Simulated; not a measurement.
Born–Oppenheimer molecular dynamics of CH7B2FOSi (13 atoms, charge 0, multiplicity 1). It starts from a relaxed structure.

Theory: RKS r2SCANh-D4/6-31G.

| Item | Value |
| --- | --- |
| ensemble | NVT, Langevin thermostat |
| time step | 0.5 fs |
| steps asked | 206 |
| set temperature | 300 K |
| friction | 0.01 /fs |
| seed | 362639 |

Frames 2.5 fs apart, positions in Å, forces in eV/Å.

Velocities at 5 fs (Å/ps):

```
B -5.54 -4.77 2.48
O -3.34 -5.59 0.03
C -1.61 -0.30 3.23
F 5.01 3.55 1.68
B 1.95 -2.54 -1.22
Si 1.51 3.74 -1.90
H -9.09 -7.02 5.46
H 9.29 -7.98 1.82
H 16.86 -6.01 -6.72
H -6.30 14.67 -19.81
H -19.57 -15.49 6.25
H -17.27 15.80 2.23
H 10.64 5.79 -14.85
```

```xyz
13
Properties=species:S:1:pos:R:3:forces:R:3 time_fs=5 energy_less_start_eV=0.132 T=181
B -1.829 -1.809 0.339 -0.10 0.61 0.53
O -0.849 -0.879 -0.011 -0.08 0.45 0.51
C -0.704 0.406 0.670 -0.59 -0.60 -0.33
F 0.051 0.212 1.916 -0.10 -0.11 0.04
B 0.405 1.343 0.054 -0.21 0.03 -0.45
Si 1.901 0.587 -1.047 -0.20 -1.24 0.79
H -1.834 -2.850 -0.242 0.05 0.16 0.01
H -2.629 -1.496 1.218 0.39 -0.24 -0.52
H -1.712 0.777 0.964 0.67 -0.20 -0.14
H 0.312 2.514 0.188 -0.12 0.27 0.33
H 1.292 0.324 -2.376 -0.03 0.08 -0.44
H 2.255 -0.813 -0.502 0.08 0.64 -0.25
H 3.097 1.455 -1.154 0.25 0.16 -0.08
13
Properties=species:S:1:pos:R:3:forces:R:3 time_fs=7.5 energy_less_start_eV=0.183 T=116
B -1.841 -1.819 0.344 0.46 0.60 0.25
O -0.857 -0.892 -0.010 -0.01 0.66 0.59
C -0.706 0.406 0.678 1.11 -1.34 -0.94
F 0.062 0.220 1.921 -0.21 -0.13 -0.03
B 0.408 1.335 0.050 -0.37 0.95 -0.44
Si 1.905 0.595 -1.052 -0.23 -0.68 0.23
H -1.846 -2.861 -0.222 0.03 0.05 -0.11
H -2.600 -1.515 1.217 -0.13 -0.07 -0.03
H -1.668 0.762 0.952 -0.92 0.37 0.38
H 0.304 2.547 0.144 -0.09 -0.59 0.32
H 1.241 0.286 -2.376 0.20 0.22 -0.07
H 2.226 -0.764 -0.496 0.32 0.06 -0.06
H 3.126 1.470 -1.185 -0.18 -0.12 -0.07
13
Properties=species:S:1:pos:R:3:forces:R:3 time_fs=10 energy_less_start_eV=0.255 T=101
B -1.850 -1.827 0.348 0.94 0.58 0.00
O -0.867 -0.901 -0.008 0.14 0.83 0.59
C -0.701 0.403 0.681 0.61 -1.26 -0.82
F 0.072 0.227 1.927 -0.33 -0.14 -0.16
B 0.406 1.331 0.045 -0.29 1.08 -0.53
Si 1.908 0.599 -1.056 -0.44 -0.21 -0.29
H -1.857 -2.869 -0.201 0.03 -0.11 -0.29
H -2.570 -1.534 1.219 -0.65 0.13 0.50
H -1.674 0.776 0.948 -0.44 0.15 0.31
H 0.297 2.548 0.117 -0.12 -0.67 0.36
H 1.196 0.263 -2.382 0.43 0.32 0.28
H 2.221 -0.722 -0.486 0.48 -0.46 0.11
H 3.138 1.480 -1.218 -0.38 -0.23 -0.06
13
Properties=species:S:1:pos:R:3:forces:R:3 time_fs=12.5 energy_less_start_eV=0.277 T=115
B -1.861 -1.835 0.354 0.96 0.53 0.15
O -0.880 -0.907 -0.004 0.23 0.81 0.60
C -0.694 0.395 0.679 -0.87 -0.70 -0.32
F 0.086 0.232 1.933 -0.45 -0.16 -0.38
B 0.402 1.329 0.038 -0.09 0.17 -0.55
Si 1.911 0.602 -1.060 -0.83 -0.40 -0.38
H -1.865 -2.883 -0.183 0.04 -0.08 -0.35
H -2.573 -1.562 1.240 -0.62 0.19 0.45
H -1.709 0.790 0.957 0.97 -0.38 -0.03
H 0.294 2.506 0.107 -0.23 0.23 0.41
H 1.165 0.252 -2.376 0.54 0.33 0.37
H 2.248 -0.707 -0.485 0.46 -0.54 0.13
H 3.123 1.465 -1.246 -0.12 0.01 -0.10
13
Properties=species:S:1:pos:R:3:forces:R:3 time_fs=15 energy_less_start_eV=0.247 T=130
B -1.867 -1.843 0.361 0.48 0.42 0.70
O -0.890 -0.910 0.003 0.23 0.57 0.58
C -0.687 0.382 0.677 -1.03 -0.53 -0.12
F 0.097 0.238 1.938 -0.45 -0.21 -0.52
B 0.395 1.327 0.027 0.05 -0.49 -0.43
Si 1.912 0.606 -1.065 -0.87 -0.88 0.04
H -1.867 -2.903 -0.182 0.03 0.22 -0.23
H -2.602 -1.591 1.285 0.00 0.06 -0.28
H -1.699 0.775 0.968 0.96 -0.32 -0.05
H 0.272 2.479 0.120 -0.26 0.82 0.39
H 1.163 0.246 -2.353 0.43 0.24 0.11
H 2.296 -0.709 -0.476 0.28 -0.17 -0.02
H 3.106 1.455 -1.266 0.16 0.26 -0.16
13
Properties=species:S:1:pos:R:3:forces:R:3 time_fs=17.5 energy_less_start_eV=0.203 T=145
B -1.870 -1.852 0.374 0.16 0.19 0.86
O -0.899 -0.910 0.010 0.14 0.26 0.57
C -0.684 0.369 0.675 0.17 -0.72 -0.30
F 0.105 0.238 1.940 -0.39 -0.26 -0.62
B 0.385 1.323 0.014 -0.05 0.18 -0.08
Si 1.911 0.608 -1.070 -0.35 -0.97 0.47
H -1.867 -2.922 -0.183 0.03 0.54 -0.06
H -2.630 -1.619 1.318 0.42 0.01 -0.71
H -1.643 0.761 0.975 -0.39 0.15 0.26
H 0.219 2.493 0.161 -0.05 0.07 0.17
H 1.174 0.246 -2.333 0.25 0.10 -0.26
H 2.347 -0.718 -0.469 0.06 0.27 -0.18
H 3.104 1.473 -1.285 0.00 0.17 -0.13
13
Properties=species:S:1:pos:R:3:forces:R:3 time_fs=20 energy_less_start_eV=0.222 T=144
B -1.870 -1.858 0.395 0.23 -0.21 0.19
O -0.906 -0.908 0.017 -0.04 0.00 0.66
C -0.685 0.357 0.672 0.74 -0.51 -0.29
F 0.112 0.236 1.940 -0.30 -0.31 -0.68
B 0.381 1.318 0.001 -0.37 0.91 0.39
Si 1.909 0.607 -1.076 0.37 -0.51 0.68
H -1.871 -2.930 -0.196 0.07 0.85 0.20
H -2.646 -1.647 1.313 0.37 0.12 -0.44
H -1.608 0.776 1.000 -0.93 0.21 0.27
H 0.163 2.513 0.206 0.25 -0.76 -0.13
H 1.194 0.251 -2.323 0.02 -0.03 -0.64
H 2.388 -0.714 -0.482 -0.04 0.36 -0.18
H 3.109 1.508 -1.305 -0.38 -0.13 -0.03
13
Properties=species:S:1:pos:R:3:forces:R:3 time_fs=22.5 energy_less_start_eV=0.222 T=180
B -1.867 -1.862 0.419 0.64 -0.25 -0.92
O -0.912 -0.907 0.025 -0.08 -0.18 0.71
C -0.683 0.346 0.667 -0.63 0.48 0.51
F 0.119 0.229 1.940 -0.20 -0.34 -0.75
B 0.374 1.318 -0.008 -0.49 0.71 0.69
Si 1.906 0.603 -1.082 0.68 0.07 0.64
H -1.883 -2.905 -0.209 0.16 0.64 0.24
H -2.649 -1.665 1.272 -0.21 0.34 0.48
H -1.628 0.805 1.049 0.45 -0.56 -0.46
H 0.125 2.493 0.259 0.40 -0.65 -0.32
H 1.230 0.260 -2.337 -0.14 -0.13 -0.82
H 2.432 -0.693 -0.506 -0.05 0.19 -0.06
H 3.096 1.543 -1.326 -0.55 -0.30 0.05
13
Properties=species:S:1:pos:R:3:forces:R:3 time_fs=25 energy_less_start_eV=0.216 T=187
B -1.864 -1.865 0.441 0.69 0.38 -1.21
O -0.919 -0.909 0.035 0.02 -0.22 0.73
C -0.687 0.338 0.664 -0.82 0.81 0.84
F 0.125 0.219 1.939 -0.18 -0.32 -0.85
B 0.363 1.317 -0.018 -0.35 -0.22 0.70
Si 1.903 0.599 -1.085 0.16 0.34 -0.06
H -1.889 -2.849 -0.213 0.18 -0.18 -0.03
H -2.665 -1.655 1.248 -0.46 0.38 0.94
H -1.630 0.812 1.075 0.69 -0.76 -0.68
H 0.119 2.444 0.287 0.31 0.18 -0.25
H 1.258 0.266 -2.393 0.05 -0.06 -0.29
H 2.477 -0.658 -0.530 0.02 -0.16 0.10
H 3.044 1.573 -1.336 -0.31 -0.17 0.06
13
Properties=species:S:1:pos:R:3:forces:R:3 time_fs=27.5 energy_less_start_eV=0.197 T=160
B -1.861 -1.863 0.458 -0.21 1.10 -0.33
O -0.924 -0.914 0.047 0.26 -0.16 0.58
C -0.695 0.333 0.663 0.21 0.31 0.60
F 0.130 0.208 1.936 -0.17 -0.24 -0.90
B 0.351 1.310 -0.024 -0.23 -0.69 0.62
Si 1.901 0.598 -1.088 -0.60 0.21 -0.65
H -1.888 -2.804 -0.212 0.11 -0.90 -0.31
H -2.699 -1.620 1.270 0.23 0.09 0.31
H -1.604 0.773 1.074 -0.33 -0.15 -0.24
H 0.122 2.420 0.288 0.22 0.61 -0.16
H 1.275 0.274 -2.451 0.24 0.01 0.31
H 2.514 -0.630 -0.545 0.09 -0.36 0.18
H 2.969 1.601 -1.342 0.18 0.18 0.00
13
Properties=species:S:1:pos:R:3:forces:R:3 time_fs=30 energy_less_start_eV=0.205 T=168
B -1.863 -1.855 0.472 -0.65 0.48 -0.45
O -0.928 -0.916 0.061 0.49 -0.17 0.29
C -0.701 0.332 0.663 1.02 -0.23 0.40
F 0.135 0.194 1.931 -0.21 -0.13 -0.91
B 0.339 1.302 -0.024 -0.11 -0.45 0.52
Si 1.898 0.599 -1.092 -1.04 -0.03 -0.76
H -1.882 -2.810 -0.230 0.01 -0.28 0.27
H -2.709 -1.581 1.302 0.56 -0.15 -0.10
H -1.596 0.731 1.062 -1.22 0.46 0.27
H 0.133 2.430 0.273 0.20 0.35 -0.18
H 1.298 0.289 -2.486 0.26 -0.01 0.54
H 2.547 -0.611 -0.551 0.10 -0.35 0.15
H 2.896 1.637 -1.341 0.58 0.49 -0.04
13
Properties=species:S:1:pos:R:3:forces:R:3 time_fs=32.5 energy_less_start_eV=0.160 T=212
B -1.871 -1.845 0.486 -0.43 -0.20 -0.94
O -0.931 -0.918 0.077 0.66 -0.24 -0.07
C -0.700 0.332 0.666 -0.53 0.00 1.11
F 0.139 0.178 1.924 -0.28 0.00 -0.84
B 0.327 1.290 -0.020 0.18 0.24 0.34
Si 1.892 0.601 -1.098 -0.83 0.09 -0.46
H -1.896 -2.827 -0.242 -0.04 0.41 0.80
H -2.674 -1.541 1.330 0.27 -0.24 0.02
H -1.647 0.721 1.061 0.13 0.10 -0.10
H 0.157 2.451 0.256 0.16 -0.20 -0.22
H 1.323 0.312 -2.489 0.15 -0.12 0.32
H 2.587 -0.588 -0.548 0.03 -0.23 0.06
H 2.849 1.692 -1.324 0.54 0.39 -0.02
```

Of the whole run (103 fs, mean temperature of the second half 234 K): The mean temperature of the second half is 22 % below the set value. A run of 0.1 ps of so small a system gives no equilibrium averages. Limits of this set-up: no polarisation functions.

The run took 15 min on 2 threads of Arm Neoverse N1, on a shared host, peak memory 0.16 GiB.
